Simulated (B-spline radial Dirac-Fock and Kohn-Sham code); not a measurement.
## Compton profile of Lr⁵⁸⁺

System: lawrencium as Lr⁵⁸⁺, 1s2 2s2 2p6 3s2 3p6 3d10 4s2 4p6 4d9.

Calculated with a radial finite-basis atomic code, using the impulse approximation on Dirac-Fock densities. pz is in atomic units of momentum; subshell profiles are per electron, for a selection of subshells; open shells are spread over both j values by their weights.

```tsv
pz	J total	J 3s1/2	J 3p3/2	J 4p3/2	J 4d5/2
0	1.536	0.0484	0.0322	0.0594	0.0442
0.66	1.532	0.0482	0.0322	0.0594	0.0442
0.97	1.528	0.0479	0.0322	0.0594	0.0442
1.4	1.519	0.0473	0.0322	0.0593	0.0442
2.1	1.498	0.0460	0.0322	0.0587	0.0442
3	1.457	0.0436	0.0321	0.0568	0.0441
4.4	1.361	0.0388	0.0317	0.0500	0.0433
6.4	1.167	0.0304	0.0302	0.0337	0.0389
9.4	0.8417	0.0182	0.0253	0.0124	0.0246
14	0.5109	0.00688	0.0146	0.00595	0.00636
20	0.3134	0.00380	0.00472	0.00387	0.00269
29	0.1596	0.00325	0.00153	0.000647	0.00192
43	0.06281	0.000909	0.00128	0.000421	0.000418
63	0.02246	0.000131	0.000459	0.000169	4.13e-05
91	0.008350	0.000109	8.70e-05	3.20e-05	2.74e-06
130	0.003154	6.25e-05	1.21e-05	4.39e-06	< 1e-6
```

J(0) = 1.536. The 4d5/2 subshell gives the largest part, 16 %.

Mean momentum ⟨p⟩ by subshell (a.u.): 1s1/2 142, 2s1/2 50.0, 2p1/2 64.2, 2p3/2 47.3, 3s1/2 24.4, 3p1/2 28.9, 3p3/2 24.0, 3d3/2 28.7, 3d5/2 27.4, 4s1/2 14.4, 4p1/2 16.1, 4p3/2 14.3, 4d3/2 16.2, 4d5/2 15.7.
